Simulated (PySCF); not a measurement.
# What settings do to a single point of ThS2

The sound run of ThS2 (singlet) uses PySCF 2.14.0, RKS PBE, Th Stuttgart RSC 1997 with ECP60, S def2-SVP; non-relativistic Hamiltonian with scalar-relativistic core potentials where named; density fitting; no spin-orbit coupling, grid (50, 194), threshold 1e-8 Eh and 55 cycles, at the relaxed geometry:

```xyz
3

Th    0.0658   -0.7705    0.0000
S    -0.0512    0.6000    1.9829
S    -0.0512    0.6000   -1.9829
```

There Th1 has a Mulliken charge of 0.35 e and the dipole about the centre of mass is 7.49 D. Each run below changes one thing and starts from free metal ions and neutral atoms unless it says otherwise; with 55 cycles, smearing, a level shift and second-order steps follow where DIIS fails, and their cycles count. Energy shifts count from the sound run. On f atoms grids over 110 angular points are at least (60, 302).

| change | outcome | cycles | energy shift (eV) | largest force component (eV/Å) | charge on Th1 (e) | dipole about the centre of mass (D) |
| --- | --- | --- | --- | --- | --- | --- |
| threshold 1e-05 | converged | 11 | 0.0006 | 0.03 | 0.34 | 7.41 |
| charge changed by +4, spin kept, limit 64 cycles | not converged | 64 | – | – | – | – |
| grid (30, 86) | converged | 14 | 0.14 | 0.09 | 0.35 | 7.49 |

Question: How does the run with this change end: all coordinates × 1.12?

Answer: outcome converged, cycles 15, energy shift (eV) 1.28, largest force component (eV/Å) 4.47, charge on Th1 (e) 0.42, dipole about the centre of mass (D) 8.34.

Forces carry noise of the integration grid, about 0.01 to 0.03 eV/Å.

Timing: 7 timed runs behind this (inputs of 3 atoms; 1 unconverged or failed) lasted 12 to 77 s of wall time each (median 21 s), on 2 threads of Intel Xeon Platinum 8259CL (Skylake/Cascade Lake). The hosts were shared with other jobs, which can slow a run.
